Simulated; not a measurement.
Total energies of C2H28Sn13, a nanocrystal cut from the lattice of tin (2 of the caps CH3) from the program at PBE-D4/def2-SVP, gas phase (1 Eh = 27.2114 eV = 2625.5 kJ/mol). The reference geometry is relaxed at PBE-D4/def2-SVP.

| atom | x (Å) | y (Å) | z (Å) |
| --- | --- | --- | --- |
| Sn1 | -1.0154 | 5.1233 | -2.4749 |
| Sn2 | 0.6835 | -0.9538 | 4.4725 |
| Sn3 | 0.0010 | 2.0737 | 0.9868 |
| Sn4 | 0.8968 | -1.2549 | -2.1468 |
| Sn5 | -0.1559 | 1.7321 | -5.6252 |
| Sn6 | 1.6243 | -4.3417 | 1.3879 |
| Sn7 | -1.9970 | 3.2974 | -0.5732 |
| Sn8 | 0.8112 | 4.0168 | -4.3031 |
| Sn9 | -1.2065 | 0.2862 | 2.7959 |
| Sn10 | 2.6821 | -2.3782 | 3.1014 |
| Sn11 | -1.0745 | -0.3072 | -3.9181 |
| Sn12 | -0.1517 | -3.3149 | -0.5406 |
| Sn13 | 1.9614 | 0.8570 | -0.6226 |
| C14 | 0.5996 | -5.8513 | 2.5946 |
| C15 | -2.7113 | 1.3585 | 3.9666 |
| H16 | -2.3451 | 5.8073 | -3.3604 |
| H17 | -0.2456 | 6.4346 | -1.6349 |
| H18 | -0.1321 | -2.0492 | 5.5512 |
| H19 | 1.4214 | 0.2584 | 5.4762 |
| H20 | 0.7794 | 3.3394 | 1.8986 |
| H21 | 2.1893 | -1.9218 | -3.1058 |
| H22 | -1.4402 | 2.2126 | -6.6927 |
| H23 | 1.1098 | 1.0859 | -6.6242 |
| H24 | 1.3136 | -6.2837 | 3.3217 |
| H25 | -0.2423 | -5.3826 | 3.1383 |
| H26 | 0.2132 | -6.6519 | 1.9355 |
| H27 | 2.9355 | -5.1197 | 0.5458 |
| H28 | -3.1065 | 4.1230 | 0.4831 |
| H29 | -2.9120 | 2.0668 | -1.3859 |
| H30 | 1.2104 | 5.2211 | -5.4916 |
| H31 | 2.2779 | 3.6161 | -3.4693 |
| H32 | -3.4411 | 1.8258 | 3.2778 |
| H33 | -3.2345 | 0.6463 | 4.6329 |
| H34 | -2.2218 | 2.1428 | 4.5738 |
| H35 | -2.0199 | -0.9399 | 1.8670 |
| H36 | 3.6696 | -1.2601 | 2.2170 |
| H37 | 3.7136 | -3.1502 | 4.2708 |
| H38 | -2.4199 | 0.2838 | -2.9952 |
| H39 | -1.6647 | -1.6276 | -4.8826 |
| H40 | -1.5803 | -2.7144 | 0.2424 |
| H41 | -0.6695 | -4.6056 | -1.5871 |
| H42 | 2.6519 | 2.0415 | -1.6898 |
| H43 | 3.2423 | 0.2581 | 0.3858 |

| state | geometry | energy (Eh) |
| --- | --- | --- |
| charge 0 singlet | reference | -2878.81668 |
| charge 1 doublet | reference | -2878.54947 |
| charge -1 doublet | reference | -2878.86139 |
| free Sn atom (triplet) | – | -214.24400 |
| free C atom (triplet) | – | -37.75124 |
| free H atom (doublet) | – | -0.49863 |

In the def2 sets Sn takes a core potential; there is no spin–orbit coupling. Single mean-field runs in def2-SVP are fitted with def2-universal-jkfit.

Q: Work out the vertical ionisation energy to the doublet.

A: E(charge 1 doublet) − E(charge 0 singlet) = -2878.54947 − (-2878.81668) = 0.26721 Eh = 7.27 eV. For comparison, −ε of the highest occupied level is 5.84 eV at this level, 1.43 eV less.

Q: Work out the vertical electron affinity, to the doublet.

A: E(charge 0 singlet) − E(charge -1 doublet) = -2878.81668 − (-2878.86139) = 0.04471 Eh = 1.22 eV. The basis lacks diffuse functions, which makes affinities too small.

Q: Give the fundamental gap IE − EA, the Mulliken electronegativity (IE + EA)/2 and the hardness (IE − EA)/2.

A: From the values in Eh: IE − EA = 0.26721 − 0.04471 = 0.22250 Eh = 6.05 eV; (IE + EA)/2 = 4.24 eV; (IE − EA)/2 = 3.03 eV. The HOMO–LUMO gap of the same run is 3.36 eV, 2.69 eV smaller than the fundamental gap.

Q: What is the binding energy per atom against free atoms?

A: Atoms: 13 × (-214.24400) + 2 × (-37.75124) + 28 × (-0.49863) = -2874.63612 Eh. Binding: -2874.63612 − (-2878.81668) = 4.18056 Eh = 113.76 eV, or 2.65 eV for each of 43 atoms (no zero-point energy, no counterpoise term).

At PBE-D4/def2-SVP the gap within one spin of the charge 1 doublet nearly closes, so an electron or hole may be smeared out by delocalisation error. At PBE-D4/def2-SVP the gap within one spin of the charge -1 doublet nearly closes, so an electron or hole may be smeared out by delocalisation error. At PBE-D4/def2-SVP the highest occupied level of the charge -1 doublet lies above zero (up to 0.15 eV). By energy differences its removal costs 1.22 eV (vertical, to the charge 0 singlet, at PBE-D4/def2-SVP); self-interaction error and the lack of diffuse functions both raise the level.

Time and hardware: 3 timed runs behind this (PBE-D4/def2-SVP single point; inputs of 43 atoms) took 4.1 to 6.5 s of wall time each, on one NVIDIA H100 GPU, with 2 threads of AMD EPYC 7R13. Launch command: `dft run in.yaml --threads 2 --pin off --events-out ev --progress --plain --max-ram 22528MiB --backend cuda --devices 0, --max-vram 18GiB`. The hosts and some GPUs were shared, and the program was a development build.
